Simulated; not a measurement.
C$_{6}$H$_{6}$O$_{4}$RuS (`C[S+](C)[Ru-5]([C]#[O+])([C]#[O+])([C]#[O+])[C]#[O+]`), relaxed with RKS PBE0-D4/def2-TZVP from a GFN2-xTB geometry. The force threshold is 0.005 eV/Å; the program also tests the step.

The species carries charge 0 and has multiplicity 1. Ru takes the def2 core potential.

Start:

```xyz
18

C     0.669    1.105    1.915
S     0.850   -0.521    1.113
C     2.309   -0.157    0.084
Ru   -1.115   -0.486   -0.661
C    -2.517    0.314    0.297
O    -3.450    0.778    0.776
C    -1.978   -2.125   -0.350
O    -2.595   -3.087   -0.263
C    -0.814    1.172   -1.480
O    -0.718    2.169   -2.045
C    -0.330   -1.298   -2.159
O     0.032   -1.786   -3.133
H    -0.211    1.051    2.551
H     0.542    1.883    1.167
H     1.552    1.293    2.522
H     2.101    0.672   -0.587
H     2.528   -1.055   -0.486
H     3.145    0.077    0.739
```

```
         step  energy (eV)  largest force (eV/Å)  largest move (Å)
            1  -27915.2492                 2.099             0.000
            2  -27915.4562                 0.362             0.168
            3  -27915.4871                 0.387             0.103
            4  -27915.4979                 0.213             0.058
            5  -27915.5054                 0.228             0.093
            6  -27915.5068                 0.060             0.051
            7  -27915.5115                 0.108             0.088
            8  -27915.5179                 0.599             0.195
            9  -27915.5249                 0.573             0.088
           10  -27915.5358                 0.487             0.195
11 (rejected)  -27915.5343                 0.899             0.161
           12  -27915.5467                 0.246             0.079
           13  -27915.5520                 0.233             0.097
           14  -27915.5547                 0.272             0.115
           15  -27915.5559                 0.117             0.011
           16  -27915.5561                 0.010             0.007
           17  -27915.5562                 0.005             0.008
```

End:

```xyz
18

C     0.665    1.077    1.916
S     0.737   -0.435    0.947
C     2.290   -0.148    0.087
Ru   -1.091   -0.459   -0.662
C    -2.769    0.261   -0.131
O    -3.812    0.672    0.101
C    -1.618   -2.188    0.022
O    -1.919   -3.204    0.431
C    -0.544    1.259   -1.321
O    -0.185    2.279   -1.682
C    -0.779   -1.232   -2.371
O    -0.682   -1.675   -3.422
H    -0.265    1.045    2.482
H     0.663    1.955    1.270
H     1.513    1.115    2.602
H     2.243    0.763   -0.510
H     2.449   -1.001   -0.571
H     3.104   -0.085    0.811
```

It took 73 s on 4 threads of an AMD EPYC 7R13 on a shared host and a share of an NVIDIA H100 80 GB, with 1.1 GiB of host memory at the peak.
